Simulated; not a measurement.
A CCSD(T) single point on `C[O][InH][O]C`.

```yaml
crystal:
  periodic: [false, false, false]
  atoms:
    - {symbol: C, position_ang: [-1.344536, 0.989419, 1.803132]}
    - {symbol: O, position_ang: [-0.446782, 1.811680, 1.096627]}
    - {symbol: In, position_ang: [0.686138, 1.116404, -0.352470]}
    - {symbol: O, position_ang: [0.246668, -0.804475, -0.555431]}
    - {symbol: C, position_ang: [0.839578, -1.660599, -1.490908]}
    - {symbol: H, position_ang: [-1.018452, 0.883061, 2.845151]}
    - {symbol: H, position_ang: [-1.444311, -0.016155, 1.378283]}
    - {symbol: H, position_ang: [-2.337321, 1.454819, 1.809615]}
    - {symbol: H, position_ang: [1.814225, 1.981339, -1.268561]}
    - {symbol: H, position_ang: [1.362696, -2.479338, -0.980526]}
    - {symbol: H, position_ang: [1.570308, -1.168260, -2.150118]}
    - {symbol: H, position_ang: [0.071800, -2.107906, -2.134794]}
basis:
  gaussian: {orbitals: def2-TZVPP}
correlation: {method: ccsd_t}
output: {orbitals: {seedname: orbitals}}
```

```sh
$ dft run in.yaml --threads 4 --pin off --events-out ev --progress --plain --max-ram 10444MiB
```

Log, shortened:

```
Functional definition: HF
1805 factors; integrals over basis functions are off by at most 1.1e-3 eV
mean field evaluation 1: about -11390.7699 eV, gradient 5.3e1 eV
mean field evaluation 2: about -11390.9620 eV, gradient 5.3e1 eV
mean field evaluation 4: about -11396.8158 eV, gradient 4.4e0 eV
mean field evaluation 8: about -11396.8902 eV, gradient 2.7e-1 eV
mean field -11396.89052497 eV, -418.8280017030 hartree, gradient 4.4e-6 eV, S^2 0.000000; 0 other end points of the search recorded, 0 dependent functions left out
8 core orbitals not correlated: weight in the atoms' cores, before any rotation towards them, 1.000 or more for the frozen orbitals, at most 0.000 for the correlated occupied ones
reference -11396.89052497 eV, -418.8280017030 hartree; 20, 20 occupied and 244, 244 virtual orbitals, 1805 factors
second order -30.48004840 eV of doubles, -0.00000000 eV of singles
cycle   1  -30.16815942 eV  change    3.1e-1 eV  update   1.4e-1
cycle   2  -30.93985135 eV  change   -7.7e-1 eV  update   4.7e-2
cycle   3  -31.15335600 eV  change   -2.1e-1 eV  update   2.9e-2
cycle   4  -31.14374702 eV  change    9.6e-3 eV  update   9.4e-3
cycle   5  -31.13552460 eV  change    8.2e-3 eV  update   4.9e-3
cycle   6  -31.13759881 eV  change   -2.1e-3 eV  update   1.8e-3
cycle   7  -31.13750231 eV  change    9.7e-5 eV  update   6.7e-4
cycle   8  -31.13726183 eV  change    2.4e-4 eV  update   2.0e-4
cycle   9  -31.13734788 eV  change   -8.6e-5 eV  update   6.3e-5
cycle  10  -31.13740061 eV  change   -5.3e-5 eV  update   2.3e-5
cycle  11  -31.13737115 eV  change    2.9e-5 eV  update   9.8e-6
perturbative correction -1.13133726 eV, -0.0415758775 hartree
Total energy: -11429.15923338 eV, -420.0138548644 hartree
```

Run time 6.9 min (4 threads of an Arm Neoverse V1 on a shared host); peak host memory 8.2 GiB.

The correlation energy is -32.269 eV, 3.5 % of it from (T); the T1 diagnostic reads 0.0167.
